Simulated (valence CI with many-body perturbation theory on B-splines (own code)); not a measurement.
Level structure of Th LIX

Method: configuration interaction combined with many-body perturbation theory (CI+MBPT): four valence electrons over a frozen Dirac-Fock core [Ar] 3d10, a basis of 11 s, 11 p, 9 d, 7 f, 5 g, 2 h, 1 i functions for each j, with the one-electron correlation potential Σ1 (screened to all orders), the two-electron term Σ2, the three-electron term Σ3, Breit, model QED; selected single and double excitations, second order for the rest (own B-spline code, finite nucleus).

The last digits are not significant, and no measured levels were compared; by estimate large intervals hold to a few tenths of a per cent, small ones and those within an open d or f shell to about a per cent.

Levels 46 to 72 of 72, with energies above the lowest level, (4s^2 4p1/2^2) J=0. "Leading %" is the weight of the configuration and term that name the level; weights of strongly mixed levels are sums over their largest components and can fall short. In the jj column 3d3/2^4 stands for four electrons in 3d with j = 3/2. Lifetimes count E1, E2, E3, M1 and M2 decay at the calculated energies, and are blank where another channel may lead or the interval is too uncertain; long ones can be off by a factor of two.

| No. | Configuration | Term | J | E (eV) | Leading % | Leading jj | Second component | Lifetime |
| --- | --- | --- | --- | --- | --- | --- | --- | --- |
| 46 | 4s4p²4d | ³G | 3 | 915.83 | 40 | 4s 4p1/2 4p3/2 4d3/2 (96 %) | 20 % 4s4p²4d ³F | 257 fs |
| 47 | 4s4p²4f | ³F° | 2 | 921.67 | 44 | 4s 4p1/2^2 4f5/2 (99 %) | 34 % 4s4p²4f ⁵G° | 1.34 ps |
| 48 | 4s4p²4f | ³F° | 3 | 923.08 | 29 | 4s 4p1/2^2 4f5/2 (96 %) | 15 % 4s4p²4f ⁵G° | 1.76 ps |
| 49 | 4s4p²4d | ³D | 1 | 931.36 | 44 | 4s 4p1/2 4p3/2 4d3/2 (93 %) | 20 % 4s4p²4d ³P | 126 fs |
| 50 | 4s4p²4d | ³F | 2 | 935.71 | 34 | 4s 4p1/2 4p3/2 4d3/2 (90 %) | 18 % 4s4p²4d ¹D | 119 fs |
| 51 | 4s4p²4d | ³P | 0 | 935.85 | 73 | 4s 4p1/2 4p3/2 4d3/2 (85 %) | 13 % 4s4p²4d ¹S | 138 fs |
| 52 | 4s4p²4d | ⁵D | 4 | 936.54 | 47 | 4s 4p1/2 4p3/2 4d5/2 (99 %) | 34 % 4s4p²4d ⁵F | 59.8 ps |
| 53 | 4s4p²4f | ³F° | 4 | 940.79 | 38 | 4s 4p1/2^2 4f7/2 (99 %) | 19 % 4s4p²4f ⁵D° | 2.70 ps |
| 54 | 4s4p²4f | ³G° | 3 | 945.39 | 26 | 4s 4p1/2^2 4f7/2 (96 %) | 22 % 4s4p²4f ¹F° | 2.41 ps |
| 55 | 4s4p²4d | ³G | 5 | 950.18 | 61 | 4s 4p1/2 4p3/2 4d5/2 (99 %) | 38 % 4s4p²4d ⁵F | 35.9 ps |
| 56 | 4s4p²4d | ³P | 2 | 951.19 | 37 | 4s 4p1/2 4p3/2 4d5/2 (97 %) | 16 % 4s4p²4d ⁵P | 1.04 ps |
| 57 | 4s4p²4d | ³F | 3 | 958.52 | 42 | 4s 4p1/2 4p3/2 4d5/2 (95 %) | 18 % 4s4p²4d ⁵P | 972 fs |
| 58 | 4s4p²4d | ³D | 3 | 964.32 | 61 | 4s 4p1/2 4p3/2 4d5/2 (96 %) | 9 % 4s4p²4d ¹F | 721 fs |
| 59 | 4s4p²4d | ³P | 1 | 965.05 | 39 | 4s 4p1/2 4p3/2 4d5/2 (91 %) | 27 % 4s4p²4d ³D | 916 fs |
| 60 | 4s4p²4d | ¹G | 4 | 967.50 | 42 | 4s 4p1/2 4p3/2 4d5/2 (94 %) | 34 % 4s4p²4d ³F | 1.23 ps |
| 61 | 4s4p²4d | ¹D | 2 | 968.20 | 35 | 4s 4p1/2 4p3/2 4d5/2 (92 %) | 15 % 4s4p²4d ³F | 836 fs |
| 62 | 4s4p³ | ³P° | 2 | 972.26 | 50 | 4s 4p3/2^3 (98 %) | 18 % 4s4p³ ⁵S° | 354 fs |
| 63 | 4s4p²4d | ³D | 3 | 973.82 | 41 | 4s 4p1/2 4p3/2 4d5/2 (97 %) | 26 % 4s4p²4d ³F | 301 fs |
| 64 | 4s4p²4d | ³F | 4 | 975.88 | 53 | 4s 4p1/2 4p3/2 4d5/2 (94 %) | 30 % 4s4p²4d ³G | 421 fs |
| 65 | 4s4p²4d | ³D | 1 | 977.26 | 40 | 4s 4p1/2 4p3/2 4d5/2 (96 %) | 26 % 4s4p²4d ¹P | 577 fs |
| 66 | 4s4p²4d | ³P | 1 | 985.10 | 29 | 4s 4p1/2 4p3/2 4d5/2 (96 %) | 29 % 4s4p²4d ³S | 487 fs |
| 67 | 4s4p²4d | ³P | 0 | 985.87 | 49 | 4s 4p1/2 4p3/2 4d5/2 (91 %) | 41 % 4s4p²4d ¹S | 611 fs |
| 68 | 4s4p²4d | ³D | 2 | 986.76 | 42 | 4s 4p1/2 4p3/2 4d5/2 (94 %) | 24 % 4s4p²4d ¹D | 338 fs |
| 69 | 4s4p²4d | ¹F | 3 | 988.41 | 44 | 4s 4p1/2 4p3/2 4d5/2 (94 %) | 26 % 4s4p²4d ³F | 302 fs |
| 70 | 4s4p²4d | ³P | 2 | 991.08 | 42 | 4s 4p1/2 4p3/2 4d5/2 (93 %) | 17 % 4s4p²4d ³F | 243 fs |
| 71 | 4s4p³ | ¹P° | 1 | 992.67 | 36 | 4s 4p3/2^3 (98 %) | 24 % 4s4p³ ³D° | 160 fs |
| 72 | 4s²4d² | ³F | 2 | 995.90 | 63 | 4s^2 4d3/2^2 (88 %) | 22 % 4s²4d² ¹D | 95.9 fs |

The calculation behind this took 3.4 min on one thread of Arm Neoverse V1. The host was shared with other jobs, which can slow a run.
